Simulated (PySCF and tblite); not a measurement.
The numbers below are computed, except where a source is named.
Dynamics report: pyramidal inversion

System: C₆H₁₀FN, numbered as in [F:1][C@H:2]1[CH2:3][NH:4][C:5]12[CH2:6][CH2:7][CH2:8]2.

Motion: pyramidal inversion at N4. Geometries: GFN2-xTB; energies: PBE0/pcSseg-1 + D3(BJ); zero-point and thermal terms from GFN2-xTB harmonic modes (soft modes blended into free rotors). Rates follow Eyring's equation with the number of equivalent paths and no tunnelling. (PySCF 2.14 with density fitting, tblite 0.8.)

| point | symmetry | E(GFN2) kcal/mol | E(DFT) kcal/mol | ZPE change kcal/mol | lowest mode cm⁻¹ | dipole D |
| --- | --- | --- | --- | --- | --- | --- |
| start | C1 | 0.0 | 0.0 | 0.00 | 50 | 0.89 |
| saddle | C1 | 5.3 | 4.7 | -1.02 | 594i | 1.79 |
| end | C1 | 1.2 | 1.6 | -0.13 | 51 | 2.45 |

```json
{"Electronic barrier": "4.7 kcal/mol", "Barrier with zero-point energy": "3.7 kcal/mol", "ΔH‡ (298 K)": "3.6 kcal/mol", "ΔS‡ (298 K, symmetry apart)": "-0.6 cal/(mol K)", "Paths": "1 equivalent path", "End point": "a different minimum", "Mean lifetime of the start against this motion at 298 K": "93 ps", "Cost": "67 s on 1 thread of Arm Neoverse V2, on a host shared with other jobs (rough), peak memory 0.87 GiB, launched as `OMP_NUM_THREADS=1 python ens_run.py task.json out`"}
```

| T/K | ΔG‡ kcal/mol | k s⁻¹ | ΔG kcal/mol | k back s⁻¹ |
| --- | --- | --- | --- | --- |
| 150 | 3.7 | 1.2×10⁷ | 1.4 | 1.5×10⁹ |
| 200 | 3.7 | 3.4×10⁸ | 1.4 | 1.3×10¹⁰ |
| 250 | 3.8 | 2.7×10⁹ | 1.4 | 5×10¹⁰ |
| 298 | 3.8 | 1.1×10¹⁰ | 1.4 | 1.2×10¹¹ |
| 350 | 3.8 | 3.1×10¹⁰ | 1.4 | 2.5×10¹¹ |
| 400 | 3.8 | 6.8×10¹⁰ | 1.4 | 4.2×10¹¹ |
| 500 | 3.9 | 2.1×10¹¹ | 1.4 | 8.9×10¹¹ |

ΔG and ΔG‡ leave out symmetry numbers and mirror images; rates count paths: 1 out, 1 back.
